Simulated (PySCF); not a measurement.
Job file and geometry (Å, from PBE0-D3(BJ)/def2-SVP) of an NMR shielding run on SMILES [H][In]([H])([H])<-[NH](C)C, C2H10InN, GIAO PBE0/pcSseg-1 In:def2-TZVP NMR shielding, core potentials past Kr, else non-relativistic, gas phase in PySCF 2.14.0, density-fitted response routines; density fitting, a coarse starting grid and PySCF grid level 2 are the driver's defaults:

```
$ OMP_NUM_THREADS=1 python probes_run.py task.json out

{"job": {"kind": "nmr", "xc": "PBE0", "basis": {"default": "pcSseg-1", "In": "def2-TZVP"}}, "charge": 0, "multiplicity": 1}
In     0.147586     0.292637    -2.031064
N      0.171538     0.309718     0.357646
C      0.950050    -0.809155     0.876197
C     -1.186015     0.357849     0.887501
H      0.648887     1.181673     0.586364
H      1.972347    -0.766660     0.476218
H      0.494561    -1.752790     0.541052
H      0.992851    -0.813757     1.980473
H     -1.203911     0.390712     1.992010
H     -1.707761     1.240061     0.492059
H     -1.735375    -0.536206     0.557562
H      1.879707     0.314410    -2.250146
H     -0.748181     1.775972    -2.240002
H     -0.695734    -1.228263    -2.182639
```

Question: What does the program print?

Answer: 
```
coarse grid: 48288 points
cycle   1  E = -325.8789027633  dE = -3.175e+01  |g| = 2.135e+00  |ddm| = 4.537e+01
cycle   2  E = -319.8288279614  dE =  6.050e+00  |g| = 5.863e+00  |ddm| = 1.290e+01
cycle   3  E = -326.8851268832  dE = -7.056e+00  |g| = 2.331e-01  |ddm| = 1.073e+01
cycle   4  E = -326.8920992501  dE = -6.972e-03  |g| = 1.545e-01  |ddm| = 3.806e-01
cycle   5  E = -326.8977084960  dE = -5.609e-03  |g| = 2.915e-02  |ddm| = 1.248e-01
cycle   6  E = -326.8979161158  dE = -2.076e-04  |g| = 8.639e-03  |ddm| = 3.655e-02
cycle   7  E = -326.8979278762  dE = -1.176e-05  |g| = 3.958e-03  |ddm| = 9.409e-03
cycle   8  E = -326.8979308412  dE = -2.965e-06  |g| = 1.106e-03  |ddm| = 3.379e-03
final grid: 101176 points
cycle   9  E = -326.8979225911  dE =  1.062e-07  |g| = 1.454e-03  |ddm| = 2.850e-03
cycle  10  E = -326.8979220996  dE =  4.915e-07  |g| = 2.104e-03  |ddm| = 2.549e-03
cycle  11  E = -326.8979230481  dE = -9.485e-07  |g| = 1.450e-04  |ddm| = 1.512e-03
cycle  12  E = -326.8979230523  dE = -4.249e-09  |g| = 1.304e-05  |ddm| = 1.031e-04
cycle  13  E = -326.8979230523  dE = -3.843e-11  |g| = 3.867e-06  |ddm| = 1.488e-05
converged SCF energy = -326.8979230523

GIAO shielding tensors (ppm)
atom      isotropic    diamagn.    paramagn.     s11        s22        s33       span
  0 In         nan         nan         nan        nan        nan        nan        nan
  1 N      226.310     318.166     -91.856    208.602    215.986    254.343     45.741
  2 C      144.593     247.116    -102.523    118.330    130.778    184.670     66.340
  3 C      144.624     247.121    -102.496    118.364    130.806    184.702     66.338
  4 H       30.391      33.426      -3.035     25.336     26.322     39.514     14.178
  5 H       28.431      29.842      -1.411     23.161     27.371     34.761     11.600
  6 H       28.914      30.333      -1.419     24.550     28.008     34.183      9.633
  7 H       29.124      29.215      -0.092     24.595     26.267     36.510     11.915
  8 H       29.120      29.215      -0.094     24.583     26.263     36.515     11.932
  9 H       28.435      29.844      -1.409     23.152     27.386     34.766     11.614
 10 H       28.918      30.336      -1.418     24.566     28.002     34.186      9.619
 11 H       26.271      28.524      -2.252     18.152     21.893     38.769     20.617
 12 H       26.272      28.520      -2.248     18.154     21.872     38.789     20.635
 13 H       26.415      28.626      -2.211     18.610     22.392     38.243     19.634
```

Question: Turn these shieldings into chemical shifts. Scale: ¹⁵N (σ = 265.67 ppm) against NH3; ¹³C (σ = 184.41 ppm) and ¹H (σ = 31.27 ppm) vs TMS (reference shieldings calculated alike).

Answer: Averaging equivalent atoms: N 1: 39.4; C 2/3: 39.8; H 11/12/13: 4.95; H 5/6/7/8/9/10: 2.44; H 4: 0.88 ppm. No reference was computed at this level for In. Experimental scales use liquid or dissolved standards, which lie at an offset from isolated NH3 (liquid NH3: subtract about 20 ppm).

In is described by an effective core potential, so it has no shielding of its own here; spin–orbit effects on the atoms bonded to it, which can be large, are absent, and the values of these neighbours are rough.

Size and cost of the density-fitted run: 151 basis functions, 20 s wall time on 1 thread of an Arm Neoverse V1, shared host; peak memory 0.84 GiB.
